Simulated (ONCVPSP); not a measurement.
## Plane-wave convergence, ONCV potential for curium

ONCVPSP 4.0.1 input, shortened (lines: element, Z, core and valence counts, functional; n l f; lmax; l rc ep ncon nbas qcut; lloc lpopt rc5 dvloc0; l nproj debl; icmod fcfact rcfact), LDA (Perdew-Zunger), scalar-relativistic:

```
  Cm 96.00   13    5        3      upf
    1    0    2.00
    2    0    2.00
    2    1    6.00
    3    0    2.00
    3    1    6.00
    3    2   10.00
    4    0    2.00
    4    1    6.00
    4    2   10.00
    4    3   14.00
    5    0    2.00
    5    1    6.00
    5    2   10.00
    5    3    7.00
    6    0    2.00
    6    1    6.00
    6    2    1.00
    7    0    2.00
    3
    0    2.50    0.00    4    7    4.00
    1    2.85    0.00    4    7    6.00
    2    3.10    0.00    3    8    4.80
    3    1.55    0.00    4    9   13.30
    4    5    1.00    0.00
    0    2    2.30
    1    1    1.80
    2    2    2.70
    3    2    1.20
    3    5.75    1.75
```

**Question.** For each optimised wave give the share of its norm inside rc, the residual kinetic energy above qcut (Ha) and the cutoffs (Ha) for errors of 10, 1, 0.1 and 0.01 mHa per electron.

**Answer.**

| wave | norm inside rc | residual KE | 10 mHa | 1 mHa | 0.1 mHa | 0.01 mHa |
| --- | --- | --- | --- | --- | --- | --- |
| 6s | 0.987 | 5.4e-05 | 2.8 | 4.0 | 7.2 | 18.7 |
| 7s | 0.138 | 2.5e-04 | 2.5 | 6.1 | 12.9 | 26.0 |
| 6p | 0.962 | 1.3e-08 | 4.5 | 5.7 | 8.8 | 12.6 |
| 6d | 0.570 | 5.2e-09 | 4.1 | 5.8 | 7.3 | 8.6 |
| d projector 2 | 0.219 | 4.3e-06 | 5.9 | 8.4 | 10.2 | 11.7 |
| 5f | 0.773 | 1.1e-08 | 48.0 | 57.8 | 66.1 | 72.9 |
| f projector 2 | 0.093 | 2.6e-09 | 42.4 | 53.8 | 63.2 | 70.9 |

The occupied waves need 58 Ha and 66 Ha for 1 and 0.1 mHa. Note: ghosts flagged at negative energy: s at -282.2 eV, p at -177.3 eV; GHOST(+) flagged for d at 39.5 eV. A true bound ghost makes a file unfit for plane-wave use. 1 of 4 tests not solved or not reliable.

The ONCVPSP run behind this took 7.2 s on one thread (processor not recorded).
